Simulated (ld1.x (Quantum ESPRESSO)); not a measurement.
## Pseudopotential generation for N (Z = 7): RRKJ, PBE, scalar-relativistic.

N (Z = 7), norm-conserving RRKJ (Kleinman–Bylander form), made with ld1.x (Quantum ESPRESSO) 7.5 (PBE, scalar-relativistic). Core [He], reference 2s2 2p2.5 (charge +0.5). Waves: 2s (bound): rc 0.65 bohr; 2p (bound): rc 1.65 bohr. Local part: all-electron potential smoothed inside 1.10 bohr (lloc = -1). Core correction: Bessel-smoothed model core, default radius (core density twice the valence density).

Problem. Does the generator finish with these settings?

Solution. No. ld1.x (Quantum ESPRESSO) 7.5 stopped with "compute_chi: n is too large": the Bessel-function wave could not be built (negative determinant in compute_phi), and the routine for χ then failed on it.

The run behind this lasted 0.05 s of wall time on one thread (processor not recorded).
